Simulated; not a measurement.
Reactions of `C[SiH2][NH][GeH3]`.

Gas-phase electronic energies from the program, PBE0-D4/def2-TZVP geometries. CCSD(T)/CBS is the MP2 limit (def2-TZVPP, def2-QZVPP) plus CCSD(T) − MP2 in def2-TZVPP, frozen cores. This one scheme is used for every species. DFT in def2-TZVPP. B3LYP here is the variant with VWN-RPA as its local correlation; programs differ in this. Elements past krypton have def2 core potentials. For Br, Ge, Sn, Ti outer-core shells are correlated without core-valence functions, which leaves a few kJ/mol of doubt a bond. Scalar relativity is left out up to krypton. Each species was taken in one conformer, which may not be the lowest.

```json
{"reaction": "`C[SiH2][NH][GeH3]` + `C#CSS` → `C#CSS[SiH2]C` + `[NH2][GeH3]`", "ωB97X-V (eV)": "-0.02", "B3LYP-D4 (eV)": "-0.04", "PBE-D4 (eV)": "-0.15", "r2SCAN-D4 (eV)": "-0.08"}
{"reaction": "`C[SiH2][NH][GeH3]` + `N=CF` → `C[SiH2]/N=C/F` + `[NH2][GeH3]`", "ωB97X-V (eV)": "0.04", "B3LYP-D4 (eV)": "0.03", "PBE-D4 (eV)": "0.01", "r2SCAN-D4 (eV)": "0.01"}
{"reaction": "`C[SiH2][NH][GeH3]` + H₂O → `[OH][GeH3]` + `C[SiH2]N`", "ωB97X-V (eV)": "-0.13", "B3LYP-D4 (eV)": "-0.12", "PBE-D4 (eV)": "-0.11", "r2SCAN-D4 (eV)": "-0.14"}
{"reaction": "`C[SiH2][NH][GeH3]` + `OB(Br)Br` → `COB(Br)Br` + `[SiH3][NH][GeH3]`", "ωB97X-V (eV)": "0.94", "B3LYP-D4 (eV)": "0.93", "PBE-D4 (eV)": "0.98", "r2SCAN-D4 (eV)": "1.02"}
{"reaction": "`C[SiH2][NH][GeH3]` + `[SH][Ti]([Cl])([Cl])[Cl]` → `C[SiH2][S][Ti]([Cl])([Cl])[Cl]` + `[NH2][GeH3]`", "ωB97X-V (eV)": "-0.20", "B3LYP-D4 (eV)": "-0.23", "PBE-D4 (eV)": "-0.32", "r2SCAN-D4 (eV)": "-0.26"}
{"reaction": "`C[SiH2][NH][GeH3]` + `O=CO` → `O=C[O][GeH3]` + `C[SiH2]N`", "ωB97X-V (eV)": "-0.26", "B3LYP-D4 (eV)": "-0.26", "PBE-D4 (eV)": "-0.23", "r2SCAN-D4 (eV)": "-0.27"}
{"reaction": "`C[SiH2][NH][GeH3]` + `F[SiH2][SnH3]` → `[CH3][SnH2][SiH2]F` + `[SiH3][NH][GeH3]`", "ωB97X-V (eV)": "0.24", "B3LYP-D4 (eV)": "0.23", "PBE-D4 (eV)": "0.24", "r2SCAN-D4 (eV)": "0.27"}
{"reaction": "`C[SiH2][NH][GeH3]` + `BNC` → `CN[BH][GeH3]` + `C[SiH2]N`", "ωB97X-V (eV)": "0.18", "B3LYP-D4 (eV)": "0.16", "PBE-D4 (eV)": "0.03", "r2SCAN-D4 (eV)": "0.11"}
{"reaction": "`C[SiH2][NH][GeH3]` + H₂S → `[SH][GeH3]` + `C[SiH2]N`", "ωB97X-V (eV)": "-0.34", "B3LYP-D4 (eV)": "-0.36", "PBE-D4 (eV)": "-0.42", "r2SCAN-D4 (eV)": "-0.40"}
{"reaction": "`C[SiH2][NH][GeH3]` + `NC1=C[SiH2]1` → `[GeH3][NH]C1=C[SiH2]1` + `C[SiH2]N`", "ωB97X-V (eV)": "0.02", "B3LYP-D4 (eV)": "0.00", "PBE-D4 (eV)": "0.01", "r2SCAN-D4 (eV)": "0.01"}
```

Problem. Give the CCSD(T)/CBS values in the same order. (Estimate.)

Solution. Computed: -0.04, 0.07, -0.04, 1.00, -0.26, -0.23, 0.18, 0.15, -0.32, -0.01 eV.

Largest T1 diagnostic: 0.026, for `[SH][Ti]([Cl])([Cl])[Cl]`, so its coupled-cluster energy is less sure.

Wall-clock times of runs on species here (3 to 13 atoms): PBE-D4/def2-TZVPP single point (24 runs), 0.2 to 6.5 s each on 2 to 4 threads, plus one NVIDIA H100 GPU for 2 of the runs; B3LYP-D4/def2-TZVPP single point (24 runs), 0.25 to 13 s each on 2 to 4 threads, plus one NVIDIA H100 GPU for 2 of the runs; PBE0-D4/def2-TZVP relaxation (24 runs), 0.6 s to 2.6 min each on 2 to 4 threads, plus one NVIDIA H100 GPU for 2 of the runs; PBE0-D4/def2-TZVP vibrational analysis (21 runs), 0.8 s to 4 min each on 2 to 4 threads, plus one NVIDIA H100 GPU for one of the runs. They ran on various AMD EPYC, Arm Neoverse and Intel Xeon processors (where recorded). Some hosts and some GPUs were shared, so the times are rough. The program was a development build.
